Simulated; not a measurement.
Species: Ra2+. Configuration: [Rn].

Method: scalar-relativistic Kohn-Sham, LDA (Slater exchange, Perdew-Wang correlation), spin-polarised, spherical densities, finite nucleus; Fermi nuclear charge, rms radius 5.7211 fm; computed with a radial shooting solver on a logarithmic mesh with Libxc functionals.

Energy parts (hartree):
part                       energy
total                 -24949.6265
kinetic                28803.8116
electron-nucleus      -62691.1898
Hartree                 9360.9114
exchange-correlation    -423.1598

Orbitals (lengths in bohr, moments of r in powers of bohr; <r^-3> diverges for s and p1/2):
1s: occ. 2; eigenvalue (hartree) -3823.923; <r^4> 2.480e-07; <1/r> 113.4
2s: occ. 2; eigenvalue (hartree) -703.2691; <r^4> 0.00003469; <1/r> 26.70
2p: occ. 6; eigenvalue (hartree) -593.2331; <r^-3> 39380; <r^4> 0.00003026; <1/r> 22.82
3s: occ. 2; eigenvalue (hartree) -174.7935; <r^4> 0.001230; <1/r> 9.874
3p: occ. 6; eigenvalue (hartree) -143.8657; <r^-3> 9384; <r^4> 0.001422; <1/r> 8.770
3d: occ. 10; eigenvalue (hartree) -115.0473; <r^-3> 1084; <r^4> 0.001093; <1/r> 8.179
4s: occ. 2; eigenvalue (hartree) -43.19650; <r^4> 0.02561; <1/r> 4.292
4p: occ. 6; eigenvalue (hartree) -33.06911; <r^-3> 2407; <r^4> 0.03497; <1/r> 3.814
4d: occ. 10; eigenvalue (hartree) -22.22142; <r^-3> 250.6; <r^4> 0.04492; <1/r> 3.443
4f: occ. 14; eigenvalue (hartree) -10.48831; <r^-3> 54.36; <r^4> 0.05761; <1/r> 3.087
5s: occ. 2; eigenvalue (hartree) -9.36382; <r^4> 0.5049; <1/r> 1.895
5p: occ. 6; eigenvalue (hartree) -6.32652; <r^-3> 530.7; <r^4> 0.8448; <1/r> 1.637
5d: occ. 10; eigenvalue (hartree) -3.00510; <r^-3> 42.56; <r^4> 1.976; <1/r> 1.323
6s: occ. 2; eigenvalue (hartree) -1.74609; <r^4> 13.90; <1/r> 0.7835
6p: occ. 6; eigenvalue (hartree) -1.06093; <r^-3> 78.05; <r^4> 33.67; <1/r> 0.6224

The highest occupied level is 6p at -28.870 eV. For comparison, the ionisation energy in NIST's Atomic Spectra Database is 31 eV (theoretical). In exact Kohn-Sham theory the highest level is minus the ionisation energy, but local and semilocal functionals leave it too shallow, through self-interaction and a potential that decays too fast; potentials with the right tail come closer. The density falls to 0.001 e/bohr^3 at r = 3.92 bohr. The electron density at the nucleus is 4.827e+06 e/bohr^3 (large components only).

Beside tabulated values, note that scalar-relativistic runs lack spin-orbit coupling.

Time and hardware: the run behind this needed 0.41 s on one thread (processor not recorded).
